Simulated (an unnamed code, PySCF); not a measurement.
BP86/def2-SVP against CCSD(T) for aminoborane. Each level is taken at its own relaxed geometries (PySCF for BP86/def2-SVP; the unnamed code for the rest; where no basis is named, def2-TZVP; correlated levels with the program's default frozen cores; DFT functionals carry a dispersion term only where D3 is named; B3LYP without a tag has the VWN-RPA local term).

The structure compared is the lowest at CCSD(T) among those that both levels reach and that pass the checks made (modes over 15 cm⁻¹, clear bonding, no singlet with degenerate open orbitals and, where defined, T1 under 0.022 for singlets or 0.03 for open shells and <S²> within 0.1 of the pure value). Its geometry at BP86/def2-SVP:

```xyz
6

B     -0.6887     0.0297    -0.0035
N      0.7069    -0.0302     0.0029
H     -1.3236    -1.0087    -0.0306
H     -1.2327     1.1185     0.0183
H      1.3059     0.7976     0.0260
H      1.2322    -0.9068    -0.0131
```
Charge 0, spin multiplicity 1.

| quantity | BP86/def2-SVP | B3LYP/6-31G* | HF/STO-3G | LDA/6-31G* | r2SCANh | CAM-B3LYP | MP2 | CCSD(T) |
|---|---|---|---|---|---|---|---|---|
| mean B–H bond of the singlet (Å) | 1.217 | 1.197 | 1.160 | 1.209 | 1.195 | 1.192 | 1.193 | [?] |
| mean N–B bond of the singlet (Å) | 1.397 | 1.392 | 1.372 | 1.386 | 1.385 | 1.383 | 1.392 | [?] |
| mean N–H bond of the singlet (Å) | 1.022 | 1.011 | 1.018 | 1.021 | 1.005 | 1.006 | 1.007 | [?] |
| highest mode of the singlet (cm⁻¹) | 3585 | 3670 | 4228 | 3585 | 3707 | 3695 | 3712 | [?] |
| harmonic zero-point energy of the singlet (kcal/mol) | 29.11 | 30.17 | 35.59 | 29.34 | 30.26 | 30.33 | 30.43 | [?] |

**Question.** Estimate the withheld CCSD(T) values from the levels shown.

**Answer.** 
- mean B–H bond of the singlet (Å), CCSD(T): 1.196
- mean N–B bond of the singlet (Å), CCSD(T): 1.394
- mean N–H bond of the singlet (Å), CCSD(T): 1.008
- highest mode of the singlet (cm⁻¹), CCSD(T): 3672
- harmonic zero-point energy of the singlet (kcal/mol), CCSD(T): 30.14

BP86/def2-SVP − CCSD(T): mean B–H bond of the singlet (Å) +0.021; mean N–B bond of the singlet (Å) +0.003; mean N–H bond of the singlet (Å) +0.014; highest mode of the singlet (cm⁻¹) -87; harmonic zero-point energy of the singlet (kcal/mol) -1.04.

Singlets are restricted at BP86/def2-SVP, MP2, CCSD(T). Singlets are unrestricted at B3LYP/6-31G*, HF/STO-3G, LDA/6-31G*, r2SCANh, CAM-B3LYP. CCSD(T) started from a stationary point reached with r2SCANh/def2-TZVP; MP2 started from a stationary point reached with r2SCANh/def2-TZVP. Only some starts were tried; other isomers or loose complexes may lie lower. Multiplicity 3 is left out (T1 = 0.048 at CCSD(T)). Multiplicity 5 is left out (unconverged or unlike at the two levels, or too high above the lowest end found). Modes are matched by rank, not by symmetry. 

CCSD(T) is a level with limits of its own, so these are differences from it and not errors. Differences are taken before rounding.
Bonds are judged by distance (1.2 times the sum of covalent radii, 1.32 for bridging hydrogen, 1.5 where pieces are held stiffly; atoms across a flat four-ring of two O, N, S or halogen bridges, and doubly bridged s-block atoms, are not joined).
